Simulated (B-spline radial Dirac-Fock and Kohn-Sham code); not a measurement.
# Relativistic shifts of the levels of Pa⁷⁰⁺

System: protactinium as Pa⁷⁰⁺, [Ar] 3d3.

Both columns are ΔSCF binding energies of the configuration average from a radial B-spline solver: non-relativistic Hartree-Fock with a point nucleus, and Dirac-Fock with a finite nucleus and the Coulomb interaction alone, averaged over the two j levels with weights 2j+1.

```
shell  Hartree-Fock (eV)  Dirac-Fock (eV)  shift (eV)  shift (%)
   1s           104264.2         118954.9   +14690.68     +14.09
   2s            22501.6          26688.4    +4186.78     +18.61
   2p            21956.6          23483.7    +1527.16      +6.96
   3s             8999.6          10250.0    +1250.33     +13.89
   3p             8757.2           9302.7     +545.49      +6.23
   3d             8409.6           8483.9      +74.35      +0.88
```

Relativity binds 1s, 2s, 2p, 3s, 3p, 3d more strongly, among those listed most of all 2s in relative terms.

Values without a named source are computed, but for edge energies of neutral atoms, which are taken from tables.
